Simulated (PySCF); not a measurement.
Computed with CAM-B3LYP-D3(BJ)/def2-TZVP // CAM-B3LYP-D3(BJ)/def2-SVP (PySCF 2.14.0). Isolated molecules, 0 K electronic values unless said otherwise. One relaxed conformer stands for a flexible species; it need not be the lowest. Excitations are Tamm–Dancoff values on a coarser integration grid. The basis has no diffuse functions, so Rydberg states are missing or too high.

Reference species (SMILES): `O=C[C@]12CC[C@H](CC1)C2` (O–C–C–C torsion 131°) (neutral, multiplicity 1).

```
Item                     Result
----------------------  -------
S1 excitation (TDA)     4.33 eV
S1 oscillator strength    0.000
```

Changed species: `O=C[C@@H]1C[C@H]2CC[C@@H]1C2` (O–C–C–C torsion 122°).

Task: Give the shifts of the S1 excitation (TDA) and S1 oscillator strength.

Result: the S1 excitation (TDA) rises by 0.06 eV, to 4.39 eV; the S1 oscillator strength hardly moves.
